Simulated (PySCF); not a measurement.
**A survey of 17O NMR shifts**

[PySCF: geometry from GFN2-xTB; NMR shieldings at PBE0/pcSseg-1/GIAO; isolated molecule; single conformer; no relativistic terms; averaged over atoms made equivalent by symmetry, fast rotation or ring inversion]

Shieldings were converted by a linear fit to measured shifts: 17O: δ = 266.70 − 0.911σ (rms 10.7 ppm, 155 shifts, 12.2 ppm with the 3 outliers that the fit left out vs liquid water, solution or neat liquid). A few per cent of atoms miss by over 2 rms, more outside the fitted compound classes.

(1) Give the 17O shifts of `FCOC1=CCCO1`.

(2) Match the shifts 533.0, 153.2, 115.3 ppm to `C=C(C[SiH2][SiH2]P)C(C)=O`, `Fc1ccc(S)c(OC(F)(F)F)c1`, `C=C(C(F)=C(F)F)S(C)(=O)=O`.

## Answers

(1) 
```json
{"compound": "[F:1][CH2:2][O:3][C:4]1=[CH:5][CH2:6][CH2:7][O:8]1", "environment": "O3: ether oxygen", "δ (ppm)": "80.2"}
{"compound": "[F:1][CH2:2][O:3][C:4]1=[CH:5][CH2:6][CH2:7][O:8]1", "environment": "O8: ether oxygen", "δ (ppm)": "73.8"}
```

(2) 533.0: C=C(C[SiH2][SiH2]P)C(C)=O (ketone oxygen); 153.2: C=C(C(F)=C(F)F)S(C)(=O)=O (S=O oxygen); 115.3: Fc1ccc(S)c(OC(F)(F)F)c1 (ether oxygen).

Time and hardware: 4 timed runs behind this (PBE0/pcSseg-1 NMR shielding; inputs of 15 to 22 atoms) needed 27 s to 2.1 min of wall time each, on one thread of Arm Neoverse N1 or Arm Neoverse V1 (where recorded). Some hosts were shared with other jobs, which can slow a run.
